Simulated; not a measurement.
The numbers below are computed, except where a source is named.
Os III, 74 electrons, occupied as [Kr] 4d10 4f14 5s1 5p6 5d6 6d1 (not the ground configuration). Code: a radial shooting solver on a logarithmic mesh with Libxc functionals. Model: non-relativistic Kohn-Sham, HCTH/407, spin-polarised, spherical densities, point nucleus; open shells are filled with parallel spins first (spin-orbit coupling, left out, can overturn this in heavy ions); relativity is left out, which matters for an element this heavy.

X-ray form factor f0, the Fourier transform of the density (f0(0) = 74):

sin(theta)/lambda (1/angstrom)  f0 (electrons)
0.05                                    72.934
0.1                                     70.453
0.15                                    67.408
0.2                                     64.008
0.25                                    60.391
0.3                                     56.785
0.4                                     50.219
0.5                                     44.713
0.6                                     40.064
0.8                                     32.385
1                                       26.293
1.25                                    20.834
1.5                                     17.416
2                                       13.653

Time and hardware: the calculation behind this took 0.47 s of wall time on one thread (processor not recorded).
